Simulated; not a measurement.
Task: Isoelectronic series with 20 electrons, each ion in its NIST ground configuration. All-electron calculation, scalar-relativistic Kohn-Sham, BLYP, spin-polarised, spherical densities, finite nucleus; open shells are filled with parallel spins first (spin-orbit coupling, left out, can overturn this in heavy ions); Fermi nuclear charge, rms radius of each element as measured or else 0.836 A^(1/3) + 0.57 fm. Program: a radial shooting solver on a logarithmic mesh with Libxc functionals. Total energies (hartree) and orbital eigenvalues (eV) (* marks an orbital that is empty in some or all of the ions):

| ion | configuration | E (hartree) | 3d down* | 3d up | 3p down |
|---|---|---|---|---|---|
| Ac69+ | [Ar] 3d2 | -20308.3101 | -8111.306 | -8132.233 | -8804.760 |
| Th70+ | [Ar] 3d2 | -20843.0030 | -8339.063 | -8360.271 | -9055.114 |
| Pa71+ | [Ar] 3d2 | -21387.8804 | -8570.064 | -8591.552 | -9309.418 |
| U72+ | [Ar] 3d2 | -21941.4082 | -8804.337 | -8826.106 | -9567.725 |
| Np73+ | [Ar] 3d2 | -22505.9254 | -9041.861 | -9063.912 | -9830.029 |
| Pu74+ | [Ar] 3d2 | -23079.1655 | -9282.674 | -9305.006 | -10096.39 |
| Am75+ | [Ar] 3d2 | -23663.2770 | -9526.759 | -9549.372 | -10366.82 |
| Cm76+ | [Ar] 3d2 | -24258.4206 | -9774.122 | -9797.017 | -10641.34 |
| Cf78+ | [Ar] 3d2 | -25479.5746 | -10278.75 | -10302.21 | -11202.81 |
| Es79+ | [Ar] 3d2 | -26106.7024 | -10536.02 | -10559.76 | -11489.81 |
| Fm80+ | [Ar] 3d2 | -26744.9030 | -10796.61 | -10820.64 | -11781.04 |
| Md81+ | [Ar] 3d2 | -27394.9233 | -11060.52 | -11084.83 | -12076.51 |
| No82+ | [Ar] 3d2 | -28056.8014 | -11327.76 | -11352.35 | -12376.27 |
| Lr83+ | [Ar] 3d2 | -28730.3188 | -11598.35 | -11623.22 | -12680.36 |
| Rf84+ | [Ar] 3d2 | -29416.7299 | -11872.27 | -11897.42 | -12988.79 |
| Db85+ | [Ar] 3d2 | -30115.8904 | -12149.54 | -12174.98 | -13301.60 |
| Sg86+ | [Ar] 3d2 | -30828.1299 | -12430.17 | -12455.90 | -13618.83 |
| Bh87+ | [Ar] 3d2 | -31553.7948 | -12714.18 | -12740.18 | -13940.52 |
| Hs88+ | [Ar] 3d2 | -32293.5162 | -13001.55 | -13027.84 | -14266.70 |
| Mt89+ | [Ar] 3d2 | -33046.1599 | -13292.32 | -13318.90 | -14597.42 |

Estimate the row of Bk77+ ([Ar] 3d2).

Result: E (hartree) -24863.6768; 3d down* -10024.79; 3d up -10047.96; 3p down -10919.99.

Time and hardware: 21 timed runs behind this took 0.1 to 0.11 s of wall time each (median 0.1 s), on one thread (processor not recorded).
